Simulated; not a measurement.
Li (SMILES [Li]), doublet.

Input for the program:
Input:
```yaml
crystal:
  periodic: [false, false, false]
  atoms:
    - {symbol: Li, position_ang: [0.00000000, 0.00000000, 0.00000000]}
basis:
  gaussian:
    orbitals: cc-pVDZ
hamiltonian:
  xc: pbe0
magnetization: {spin_polarized: true, initial_magnetization: 1}
```

**Question.** What does this run give for the number of basis functions, total energy, <S^2>?

**Answer.** 
```yaml
number_of_basis_functions: 14
total_energy: -7.4662 Eh
"<S^2>": 0.750
```
